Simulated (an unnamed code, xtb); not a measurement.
One start relaxed at several levels (xtb for GFN2-xTB, else the unnamed code in def2-TZVP; the unnamed code runs restricted): [H5O4Si]+ (intended: SMILES O[Si](O)(O)[OH2+]), every atom displaced at random, sigma 0.10 A.

```xyz
10

O      0.7446     1.3606     0.6840
Si     0.1903     0.1446    -0.3582
O      0.7474    -0.6680    -1.1004
O     -1.4543     0.5284    -0.6012
O     -0.3339    -0.9985     1.0334
H      1.6727     1.4714     0.9847
H      1.2797    -0.5503    -2.0268
H     -1.6914     1.5285    -0.8175
H     -1.1190    -0.8518     1.5600
H     -0.0359    -1.9649     0.6419
```
Charge +1, spin multiplicity 1.

Bonds are judged by distance (1.2 times the sum of covalent radii, 1.32 for bridging hydrogen, 1.5 where pieces are held stiffly; atoms across a flat four-ring of two O, N, S or halogen bridges, and doubly bridged s-block atoms, are not joined).

| level | first stationary point | lowering from it (kcal/mol) | final structure | point group | O–Si bonds (Å) | O–H bonds (Å) | lowest mode (cm⁻¹) | rough cost (core-s, shared machine) |
|---|---|---|---|---|---|---|---|---|
| GFN2-xTB | minimum | 0.0 | same bonds | C1 | 1.584 to 1.840 | 0.955 to 0.969 | 72 | - |
| PBE | minimum | 0.0 | same bonds | C1 | 1.606 to 1.838 | 0.971 to 0.981 | 94 | 400 |
| PBE0 | minimum | 0.0 | same bonds | C1 | … | … | 95 | 500 |

### Question
Estimate the withheld PBE0 entries.

### Answer

- PBE0, O–Si bonds (Å): 1.589 to 1.808
- PBE0, O–H bonds (Å): 0.960 to 0.970
